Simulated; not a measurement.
Q: These are the eigenvalues of the occupied orbitals of an atom or ion with whole-number occupations (eV). Calculated with a radial shooting solver on a logarithmic mesh with Libxc functionals: scalar-relativistic Kohn-Sham, PBE, spin-unpolarised, spherical densities, point nucleus.

1s: -122929.0
2s: -23592.65
2p: -19521.74
3s: -6376.021
3p: -5252.350
3d: -4315.813
4s: -2011.818
4p: -1643.834
4d: -1286.952
4f: -913.8165
5s: -808.8498
5p: -685.0390
5d: -554.7647

Which element is it, and in what charge state? The configuration may be excited.

A: Z = 94, plutonium, charge +22: Pu22+ in [Xe] 4f14 5d4. The list shows which subshells hold electrons but not how many an open one holds; the 1s level, -4517.6 hartree, gives Z - s = 95.1 by -(Z - s)^2/2, which with screening and relativity narrows Z to a few neighbours, and the depths of the outer levels then fix element, charge and occupations together.

Cost: the run behind this needed 0.21 s on one thread (processor not recorded).
